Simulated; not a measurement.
Reactions of C$_{2}$H$_{4}$Ge, SMILES `C#[C][GeH3]`.

Computed with an electronic-structure code on PBE0-D4/def2-TZVP structures; ΔE is electronic, products minus reactants. CCSD(T)/CBS adds triple-zeta CCSD(T) − MP2 to the extrapolated MP2 energy (def2 sets, frozen cores). This one scheme is used for every species. DFT in def2-TZVPP. Elements past krypton have def2 core potentials. For Br, Ge, I, Te outer-core shells are correlated without core-valence functions, which leaves a few kJ/mol of doubt a bond. Scalar relativity is left out up to krypton. One conformer a species, not always the lowest.

```
                                                             reaction  PBE-D4 (eV)  HF/CBS(def2) (eV)  ωB97X-V (eV)  ωB97M-V (eV)  CCSD(T)/CBS(def2) (eV)
                       `C#[C][GeH3]` + HBr → `[GeH3][Br]` + acetylene        -0.64              -0.77         -0.66         -0.67                   -0.63
                    `C#[C][GeH3]` + `FCCI` → `C#[C][GeH2][F]` + `CCI`        -1.35              -1.48         -1.39         -1.40                   -1.43
                                  `C#[C][GeH3]` + H–F → `C#CF` + GeH₄         1.37               1.51          1.45          1.49                    1.71
`C#[C][GeH3]` + `[CH3][GeH2][F]` → `[F][GeH2][CH2][GeH3]` + acetylene         0.31               0.41          0.31          0.30                    0.27
                                `C#[C][GeH3]` + `BS` → `BSC#C` + GeH₄         0.63               1.66          0.98          0.95                    1.02
  `C#[C][GeH3]` + `O[SiH](Cl)Cl` → `Cl[SiH](Cl)[O][GeH3]` + acetylene        -0.19              -0.38         -0.29         -0.27                   -0.26
       `C#[C][GeH3]` + `[GeH3][TeH]` → `[GeH3][Te][GeH3]` + acetylene        -0.58              -0.47         -0.51         -0.54                   -0.56
                  `C#[C][GeH3]` + `OPO` → `O[P](O)[GeH3]` + acetylene        -0.01               0.35          0.15          0.12                    0.15
      `C#[C][GeH3]` + `CN[SiH2]F` → `C[N]([GeH3])[SiH2]F` + acetylene         0.14               0.19          0.11          0.11                    0.08
```

Largest T1 diagnostic: 0.015, for `BS`.

Wall times of runs on species here (2 to 13 atoms): PBE-D4/def2-TZVPP single point (22 runs), 0.2 to 7 s each on 2 to 4 threads, plus one NVIDIA H100 GPU for one of the runs; B97M-V/def2-TZVPP single point (21 runs), 0.45 to 25 s each on 2 to 4 threads, plus one NVIDIA H100 GPU for one of the runs; PBE0-D4/def2-TZVP relaxation (22 runs), 0.76 to 54 s each on 2 to 4 threads, plus one NVIDIA H100 GPU for 2 of the runs; PBE0-D4/def2-TZVP vibrational analysis (20 runs), 1.2 s to 3.2 min each on 2 to 4 threads, plus one NVIDIA H100 GPU for one of the runs. They ran on various AMD EPYC, Arm Neoverse and Intel Xeon processors (where recorded). Some hosts and some GPUs were shared, and the program was a development build.
